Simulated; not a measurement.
Correlation energies from several functionals, in hartree. Species: Li [He] 2s1; Pb2+ [Hg]; Rb [Kr] 5s1; Sb3+ [Kr] 4d10 5s2; Rh43+ [He]. Calculated with a radial shooting solver on a logarithmic mesh with Libxc functionals: non-relativistic Kohn-Sham, exchange-only PBE, spin-polarised, spherical densities, point nucleus. Every spin shell is full or empty, so the densities are truly spherical. Functionals are evaluated on that one density, not self-consistently.

| functional | Li | Pb2+ | Rb | Sb3+ | Rh43+ |
|---|---|---|---|---|---|
| PW92 | -0.15050 | -8.4590 | -3.3429 | -4.7265 | -0.29070 |
| VWN5 | -0.15118 | -8.4933 | -3.3580 | -4.7472 | -0.29138 |
| Wigner | -0.10418 | -4.3457 | -1.9268 | -2.5869 | -0.11204 |
| Chachiyo | -0.14735 | -8.3682 | -3.2953 | -4.6663 | -0.28975 |
| PBE | -0.050588 | -4.9778 | -1.7967 | -2.6210 | -0.048205 |
| PBEsol | -0.064016 | -5.5691 | -2.0530 | -2.9658 | -0.063084 |
| LYP | -0.053788 | -4.3957 | -1.7818 | -2.4949 | -0.050052 |
| PW91 | -0.056729 | -5.3411 | -1.9488 | -2.8364 | -0.075007 |
| OP (B88) | -0.061814 | -4.3126 | -1.7190 | -2.4257 | -0.083134 |
| SCAN | -0.045953 | -5.0088 | -1.7970 | -2.6173 | -0.045696 |
| r2SCAN | -0.045997 | -5.0247 | -1.8120 | -2.6328 | -0.045696 |
| Tao-Mo | -0.034330 | -4.8691 | -1.7172 | -2.5350 | -0.033585 |

Time and hardware: 5 timed runs behind this took 0.15 to 0.7 s of wall time each (median 0.48 s), on one thread (processor not recorded).
